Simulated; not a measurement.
Task: All-electron calculation, Dirac Kohn-Sham, LDA (Slater exchange, Perdew-Wang correlation), spin-unpolarised, spherical densities, finite nucleus; Fermi nuclear charge, rms radius of each element as measured or else 0.836 A^(1/3) + 0.57 fm. Program: a radial shooting solver on a logarithmic mesh with Libxc functionals. Each species is in its NIST ground configuration. Rank Te4+, S4+, Po4+, O4+, Se4+ by radius at which the density is 0.001 e/bohr^3 (bohr), largest first.

Result: Po4+ 3.27, Te4+ 3.23, Se4+ 2.92, S4+ 2.80, O4+ 2.13.

Timing: 10 timed runs behind this took 0.03 to 0.17 s of wall time each (median 0.09 s), on one thread (processor not recorded).
